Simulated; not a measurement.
Results of a calculation; reference values are marked as such.
Mo4+, 38 electrons, occupied as [Kr] 4d2. Level of theory: non-relativistic Kohn-Sham, BLYP, spin-polarised, spherical densities, point nucleus; open shells are filled with parallel spins first (spin-orbit coupling, left out, can overturn this in heavy ions); relativity is left out, which matters for an element this heavy (a radial shooting solver on a logarithmic mesh with Libxc functionals).

Local quantities along the radius. ELF = 1/(1 + alpha^2) is the electron localisation function; alpha = (tau - tau_W)/tau_unif compares the Pauli kinetic energy density with that of the uniform gas (summed over spins).

```
   r/bohr * ELF (the largest magnitude, 1, reaches the edge; | marks zero)
 0.001198 |                                                      *
 0.001373 |                                                      *
  0.00156 |                                                      *
 0.001787 |                                                      *
 0.002031 |                                                      *
 0.002327 |                                                      *
 0.002666 |                                                      *
  0.00303 |                                                      *
 0.003472 |                                                      *
 0.003946 |                                                      *
 0.004521 |                                                      *
 0.005179 |                                                      *
 0.005886 |                                                      *
 0.006744 |                                                      *
 0.007665 |                                                      *
 0.008781 |                                                      *
  0.01006 |                                                      *
  0.01143 |                                                      *
   0.0131 |                                                      *
  0.01489 |                                                      *
  0.01706 |                                                     *
  0.01954 |                                                     *
  0.02221 |                                                    *
  0.02545 |                                                  *
  0.02892 |                                               *
  0.03314 |                                         *
  0.03796 |                                *
  0.04315 |                       *
  0.04943 |                 *
  0.05618 |                *
  0.06437 |                  *
  0.07375 |                        *
  0.08382 |                                *
  0.09603 |                                      *
     0.11 |                                         *
    0.125 |                                         *
   0.1433 |                                     *
   0.1628 |                             *
   0.1865 |                   *
   0.2137 |               *
   0.2429 |                 *
   0.2783 |                          *
   0.3163 |                                   *
   0.3624 |                                         *
   0.4151 |                                          *
   0.4718 |                                       *
   0.5406 |                               *
   0.6144 |                  *
   0.7039 |          *
   0.8064 |            *
   0.9166 |                         *
     1.05 |                                       *
    1.193 |                                           *
    1.367 |                                          *
    1.567 |                                     *
     1.78 |                            *
     2.04 |                *
    2.318 |       *
    2.656 |  *
    3.043 |*
    3.459 *
    3.963 *
    4.504 *
     5.16 *
```

On this mesh the ELF has minima near r = 0.056, 0.21, 0.70 bohr, which separate the shells, and maxima near 0.11 (0.76), 0.42 (0.78), 1.2 (0.80).

Self-consistent cycle (total energy in hartree, residual of the potential): 1: -3964.794949, 1e+01; 2: -3971.465175, 6e+00; 3: -3974.220615, 5e-01; 4: -3974.224702, 3e-01; 5: -3974.233080, 4e-02; 6: -3974.233238, 4e-04; 7: -3974.233237, 2e-03; 8: -3974.233238, 5e-05; 9: -3974.233238, 4e-06; 10: -3974.233238, 2e-06; 11: -3974.233238, 2e-07; 12: -3974.233238, 5e-08; 13: -3974.233238, 2e-09.

The run behind this took 0.14 s on one thread of Arm Neoverse V2. The host was shared with other jobs, which can slow a run.
